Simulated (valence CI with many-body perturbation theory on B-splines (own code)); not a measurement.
# E1 line list for Bh³⁺

Calculated by valence CI with perturbative core correlation (CI+MBPT): four valence electrons over a frozen Dirac-Fock core [Rn] 5f14, a basis of 7 s, 7 p, 8 d, 6 f, 4 g, 1 h functions for each j, with the one-electron correlation potential Σ1 (screened to all orders), the two-electron term Σ2, the three-electron term Σ3, Breit, model QED; selected single and double excitations, second order for the rest (own B-spline code, finite nucleus).

No measured spectrum was set against this ion. As an estimate, terms of the open shell hold to 2 to 4 % of their energy, and close levels can change places; different configurations can be misplaced against each other by 1,000 to 8,000 cm⁻¹. Among the levels kept, up to 340 cm⁻¹ of a level comes from second order outside the variational space, and about a tenth of that is noise between levels of different J, which matters for small intervals.

Lines 301 to 350 of 561 in falling wavelength, among levels below 17.672 eV, chosen from the strongest by gf and those to the six lowest levels. Wavelengths and rates use the calculated energies, so an error of 2000 cm⁻¹ moves a line at 109.6 nm by 2.2 % and its rate by three times that or more. Electric multipoles are in the length gauge, E1 and E2 with the static RPA response of the core. Weak lines are less certain than strong ones. Lines between different terms over intervals too small for the method are left out, as are lines whose strength nearly cancels. Where a level lies close to another of its J and parity, the split of strength between their lines is uncertain. The highest levels of a list are the least certain.

Levels are named by their leading jj configuration (3d3/2^4 stands for four electrons in 3d with j = 3/2), which in mixed levels can hold well under half, so a name can repeat and another be missing. Letters in brackets count levels of one name in rising energy.

| λ vac (nm) | Upper | Lower | A (s⁻¹) | S (a.u.) with core polarisation | S without |
| --- | --- | --- | --- | --- | --- |
| 109.6 | (6d3/2 6d5/2^2 7p3/2) J=1 [b] | (6d3/2 6d5/2^3) J=2 [a] | 5.18e+08 | 1.01e+00 | 1.27e+00 |
| 109.5 | (6d3/2 6d5/2^2 7p3/2) J=5 [b] | (6d3/2 6d5/2^2 7s) J=4 [b] | 1.58e+08 | 1.12e+00 | 1.37e+00 |
| 109.3 | (6d3/2 6d5/2^2 7p1/2) J=2 [d] | (6d3/2^2 6d5/2 7s) J=3 [a] | 2.00e+08 | 6.44e-01 | 8.28e-01 |
| 109.3 | (6d3/2^2 6d5/2 7p3/2) J=4 [d] | (6d3/2^2 6d5/2^2) J=3 [b] | 1.67e+08 | 9.66e-01 | 1.17e+00 |
| 109.3 | (6d3/2 6d5/2^2 7p3/2) J=2 [a] | (6d3/2^2 6d5/2^2) J=3 [c] | 2.32e+08 | 7.46e-01 | 8.92e-01 |
| 109.2 | (6d3/2 6d5/2^2 7p3/2) J=4 [b] | (6d3/2 6d5/2^2 7s) J=3 [b] | 2.55e+08 | 1.48e+00 | 1.87e+00 |
| 109.2 | (6d5/2^2 7s 7p1/2) J=2 [b] | (6d3/2 6d5/2^2 7s) J=2 [a] | 3.98e+08 | 1.28e+00 | 1.56e+00 |
| 109.1 | (6d3/2 6d5/2^2 7p1/2) J=2 [c] | (6d3/2^3 6d5/2) J=3 | 8.89e+07 | 2.85e-01 | 3.25e-01 |
| 109.0 | (6d3/2 6d5/2 7s 7p3/2) J=5 | (6d3/2 6d5/2^2 7s) J=5 [a] | 5.16e+08 | 3.63e+00 | 4.60e+00 |
| 108.8 | (6d3/2^2 6d5/2 7p3/2) J=3 [d] | (6d3/2^2 6d5/2 7s) J=4 [b] | 1.94e+08 | 8.64e-01 | 1.01e+00 |
| 108.8 | (6d3/2^2 6d5/2 7p3/2) J=4 [b] | (6d3/2^2 6d5/2 7s) J=4 [a] | 2.27e+08 | 1.30e+00 | 1.66e+00 |
| 108.8 | (6d3/2 6d5/2^2 7p3/2) J=1 [c] | (6d5/2^3 7s) J=2 [a] | 3.73e+08 | 7.11e-01 | 8.48e-01 |
| 108.7 | (6d3/2^2 6d5/2 7p3/2) J=1 [c] | (6d3/2^2 6d5/2^2) J=2 [b] | 1.27e+09 | 2.41e+00 | 2.89e+00 |
| 108.7 | (6d3/2^2 6d5/2 7p3/2) J=3 [e] | (6d3/2^2 6d5/2^2) J=3 [b] | 6.02e+08 | 2.67e+00 | 3.29e+00 |
| 108.7 | (6d3/2 6d5/2^2 7p3/2) J=2 [b] | (6d3/2 6d5/2^2 7s) J=1 [b] | 2.20e+08 | 6.98e-01 | 8.77e-01 |
| 108.6 | (6d3/2^2 6d5/2 7p3/2) J=4 [c] | (6d3/2^2 6d5/2 7s) J=4 [b] | 2.66e+08 | 1.51e+00 | 1.76e+00 |
| 108.6 | (6d3/2^2 6d5/2 7p3/2) J=4 [d] | (6d3/2^2 6d5/2^2) J=5 | 1.26e+08 | 7.14e-01 | 8.27e-01 |
| 108.5 | (6d3/2^2 6d5/2 7p3/2) J=2 [b] | (6d3/2^2 6d5/2^2) J=3 [a] | 2.25e+08 | 7.09e-01 | 9.01e-01 |
| 108.2 | (6d3/2^2 6d5/2 7p3/2) J=3 [b] | (6d3/2^2 6d5/2^2) J=4 [a] | 9.37e+08 | 4.10e+00 | 4.96e+00 |
| 108.2 | (6d3/2 6d5/2 7s 7p1/2) J=3 [b] | (6d3/2^3 7s) J=2 | 1.64e+08 | 7.17e-01 | 8.62e-01 |
| 108.2 | (6d3/2 6d5/2^2 7p3/2) J=2 [d] | (6d3/2 6d5/2^3) J=2 [a] | 6.45e+08 | 2.01e+00 | 2.41e+00 |
| 108.1 | (6d3/2^2 6d5/2 7p3/2) J=2 [c] | (6d3/2^2 7s^2) J=2 | 5.64e+08 | 1.76e+00 | 2.19e+00 |
| 108.1 | (6d3/2^2 6d5/2 7p3/2) J=5 [d] | (6d3/2^2 6d5/2^2) J=6 | 7.31e+08 | 5.01e+00 | 5.90e+00 |
| 107.9 | (6d3/2^2 6d5/2 7p3/2) J=2 [c] | (6d3/2^2 6d5/2^2) J=3 [a] | 6.75e+08 | 2.09e+00 | 2.49e+00 |
| 107.9 | (6d3/2 6d5/2 7s 7p3/2) J=3 [a] | (6d3/2 6d5/2^3) J=4 [a] | 2.31e+08 | 1.00e+00 | 1.20e+00 |
| 107.6 | (6d3/2 6d5/2^2 7p3/2) J=3 [e] | (6d3/2 6d5/2^2 7s) J=4 [b] | 7.00e+08 | 3.01e+00 | 3.69e+00 |
| 107.6 | (6d3/2 6d5/2^2 7p1/2) J=2 [d] | (6d3/2^3 6d5/2) J=3 | 2.81e+07 | 8.64e-02 | 9.37e-02 |
| 107.6 | (6d3/2^2 6d5/2 7p3/2) J=5 [a] | (6d3/2^2 6d5/2^2) J=4 [a] | 9.23e+07 | 6.25e-01 | 7.79e-01 |
| 107.6 | (6d3/2 6d5/2^2 7p1/2) J=3 [d] | (6d3/2^2 6d5/2^2) J=2 [a] | 2.70e+08 | 1.16e+00 | 1.43e+00 |
| 107.6 | (6d3/2 6d5/2 7s 7p1/2) J=4 [c] | (6d3/2^2 6d5/2 7s) J=5 | 5.58e+08 | 3.09e+00 | 3.79e+00 |
| 107.5 | (6d3/2^2 6d5/2 7p3/2) J=5 [c] | (6d3/2^2 6d5/2^2) J=5 | 4.07e+08 | 2.75e+00 | 3.32e+00 |
| 107.5 | (6d3/2 6d5/2 7s 7p3/2) J=4 [a] | (6d3/2 6d5/2^2 7s) J=4 [a] | 2.54e+08 | 1.40e+00 | 1.70e+00 |
| 107.4 | (6d3/2^2 6d5/2 7p3/2) J=1 [b] | (6d3/2^2 6d5/2^2) J=2 [a] | 5.80e+08 | 1.06e+00 | 1.28e+00 |
| 107.4 | (6d3/2 6d5/2^2 7p1/2) J=0 | (6d3/2^3 7s) J=1 | 5.34e+08 | 3.27e-01 | 4.10e-01 |
| 107.4 | (6d3/2^2 6d5/2 7p3/2) J=4 [d] | (6d3/2^2 6d5/2 7s) J=4 [b] | 1.57e+09 | 8.64e+00 | 1.07e+01 |
| 107.2 | (6d3/2 6d5/2^2 7p3/2) J=3 [b] | (6d3/2^2 6d5/2^2) J=4 [b] | 3.89e+08 | 1.66e+00 | 1.99e+00 |
| 107.2 | (6d3/2 6d5/2^2 7p3/2) J=2 [e] | (6d3/2 6d5/2^2 7s) J=3 [c] | 3.11e+08 | 9.47e-01 | 1.07e+00 |
| 107.1 | (6d3/2 6d5/2^2 7p3/2) J=4 [a] | (6d3/2^2 6d5/2^2) J=4 [b] | 9.89e+08 | 5.40e+00 | 6.57e+00 |
| 107.0 | (6d3/2 6d5/2 7s 7p3/2) J=2 | (6d3/2^2 6d5/2^2) J=3 [c] | 3.34e+08 | 1.01e+00 | 1.28e+00 |
| 107.0 | (6d3/2 6d5/2^2 7p3/2) J=3 [c] | (6d3/2 6d5/2^3) J=4 [a] | 1.86e+08 | 7.86e-01 | 9.63e-01 |
| 106.9 | (6d3/2 6d5/2^2 7p3/2) J=3 [a] | (6d3/2 6d5/2^2 7s) J=3 [a] | 7.34e+08 | 3.10e+00 | 3.74e+00 |
| 106.9 | (6d3/2^3 7p3/2) J=1 [a] | (6d3/2^3 7s) J=2 | 3.01e+08 | 5.44e-01 | 6.81e-01 |
| 106.8 | (6d3/2^2 6d5/2 7p3/2) J=3 [e] | (6d3/2^2 6d5/2 7s) J=4 [b] | 4.48e+08 | 1.88e+00 | 2.31e+00 |
| 106.7 | (6d3/2 6d5/2^2 7p3/2) J=5 [a] | (6d3/2^2 6d5/2^2) J=4 [b] | 1.15e+08 | 7.62e-01 | 9.78e-01 |
| 106.7 | (6d3/2 6d5/2 7s 7p3/2) J=4 [a] | (6d3/2^2 6d5/2 7s) J=3 [b] | 2.79e+08 | 1.50e+00 | 1.88e+00 |
| 106.6 | (6d3/2 6d5/2^2 7p1/2) J=2 [b] | (6d3/2^3 7s) J=2 | 6.97e+07 | 2.08e-01 | 2.65e-01 |
| 106.6 | (6d3/2 6d5/2^2 7p1/2) J=3 [c] | (6d3/2^2 6d5/2 7s) J=2 [a] | 1.79e+08 | 7.48e-01 | 9.50e-01 |
| 106.5 | (6d3/2^2 6d5/2 7p3/2) J=2 [a] | (6d3/2^2 6d5/2^2) J=2 [a] | 7.87e+08 | 2.35e+00 | 2.84e+00 |
| 106.5 | (6d3/2^2 6d5/2 7p3/2) J=5 [b] | (6d3/2^2 6d5/2 7s) J=5 | 1.57e+08 | 1.03e+00 | 1.32e+00 |
| 106.5 | (6d3/2^2 7s 7p3/2) J=4 | (6d3/2^2 6d5/2 7s) J=5 | 6.38e+08 | 3.42e+00 | 4.15e+00 |

Run time: the run behind this needed 5.8 min of wall time on one thread of Intel Xeon Platinum 8488C (Sapphire Rapids). The host was shared with other jobs, which can slow a run.
